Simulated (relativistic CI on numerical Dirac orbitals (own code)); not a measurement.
# Radial parameters of U³⁹⁺

These numbers are calculated, not measured: Dirac-Coulomb-Breit CI, separate exchange-only KLI orbitals for each configuration, model QED (radiative potential, 1s self-energy scaled to tabulated hydrogen-like ionisation energies), unscaled Slater integrals (own radial code, finite nucleus).

Slater integrals F^k, G^k are unscaled and averaged over j, outside the closed core [Ar] 3d10 4p6 4d10; ζ comes from projecting the Hamiltonian with its Breit term on Σ l·s of the shell.

- 4s2 4f7: F^2(4f,4f) = 335110, F^4(4f,4f) = 218960, F^6(4f,4f) = 160290, ζ(4f) = 30463 cm⁻¹; <r>(4f) = 0.3147, <r^2>(4f) = 0.1131 (bohr units).
- 4s2 4f6 5s: F^2(4f,4f) = 337610, F^4(4f,4f) = 220690, F^6(4f,4f) = 161590, ζ(4f) = 30981, G^3(4f,5s) = 44901 cm⁻¹; <r>(4f) = 0.3127, <r^2>(4f) = 0.1116, <r>(5s) = 0.5634, <r^2>(5s) = 0.3543 (bohr units).
- 4s2 4f5 5s2: F^2(4f,4f) = 340260, F^4(4f,4f) = 222540, F^6(4f,4f) = 162980, ζ(4f) = 31505 cm⁻¹; <r>(4f) = 0.3106, <r^2>(4f) = 0.1101 (bohr units).

Averages of the first 6 configurations, taken without configuration mixing, which lowers the lowest level and can move excited configurations by several eV; other configurations of the list can lie among them:

```json
{"Configuration": "4s2 4f7", "Parity": "odd", "States": "3432", "Average energy above the lowest level (eV)": "53.5"}
{"Configuration": "4s2 4f6 5s", "Parity": "even", "States": "6006", "Average energy above the lowest level (eV)": "352.8"}
{"Configuration": "4s2 4f5 5s2", "Parity": "odd", "States": "2002", "Average energy above the lowest level (eV)": "666.6"}
{"Configuration": "4s 4f8", "Parity": "even", "States": "6006", "Average energy above the lowest level (eV)": "1119.9"}
{"Configuration": "4f9", "Parity": "odd", "States": "2002", "Average energy above the lowest level (eV)": "2189.8"}
{"Configuration": "4f7 5s2", "Parity": "odd", "States": "3432", "Average energy above the lowest level (eV)": "2805.3"}
```

Cost: the run behind this took 0.91 s on one thread (processor not recorded).
